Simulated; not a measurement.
C6H10Ti⁺, that is Ti(C5H4Me)H3 with one electron fewer. Total charge 1; doublet. Geometry PBE-D4/def2-SVP, that of the neutral singlet; atoms count from 1.

```xyz
17

Ti    0.427    0.796    1.243
C    -0.223   -0.720   -0.418
C    -0.398   -2.166   -0.067
C    -1.226    0.297   -0.334
C    -0.630    1.540   -0.697
C     0.738    1.299   -1.012
C     0.991   -0.094   -0.845
H     0.555   -2.616    0.271
H    -0.747   -2.744   -0.950
H    -1.151   -2.297    0.735
H    -2.267    0.140   -0.030
H    -1.119    2.522   -0.686
H     1.476    2.064   -1.285
H     1.948   -0.604   -0.998
H     1.802   -0.203    1.520
H    -0.956    0.310    2.147
H     0.779    2.475    1.405
```

Estimate the Mulliken populations from the PBE0/def2-TZVP orbitals of the program.


```tsv
atom	charge (e)	spin (α − β)	d electrons
Ti1	0.25	0.31	2.31
C2	0.10	0.38	–
C3	-0.39	0.00	–
C4	-0.13	-0.05	–
C5	-0.05	0.18	–
C6	-0.05	0.20	–
C7	-0.13	-0.06	–
H8	0.19	0.01	–
H9	0.21	0.04	–
H10	0.19	0.01	–
H11	0.22	0.00	–
H12	0.21	-0.01	–
H13	0.21	-0.01	–
H14	0.22	0.00	–
H15	-0.03	-0.01	–
H16	-0.03	0.00	–
H17	0.00	0.01	–
```
Mulliken values depend strongly on the basis.

Where does the spin sit?

Summed by element: Ti 0.31, C 0.64, H 0.05, of 1 unpaired in all. Largest on single atoms: C2 0.38, Ti1 0.31, C6 0.20.

And the Mayer bond orders between heavy atoms (over 0.3)?

Ti1–C4 0.32 (2.34 Å); Ti1–C5 0.33 (2.33 Å); Ti1–C6 0.33 (2.33 Å); Ti1–C7 0.32 (2.34 Å); C2–C3 1.05 (1.50 Å); C2–C4 1.09 (1.43 Å); C2–C7 1.10 (1.43 Å); C4–C5 1.31 (1.43 Å); C5–C6 1.11 (1.42 Å); C6–C7 1.31 (1.43 Å).
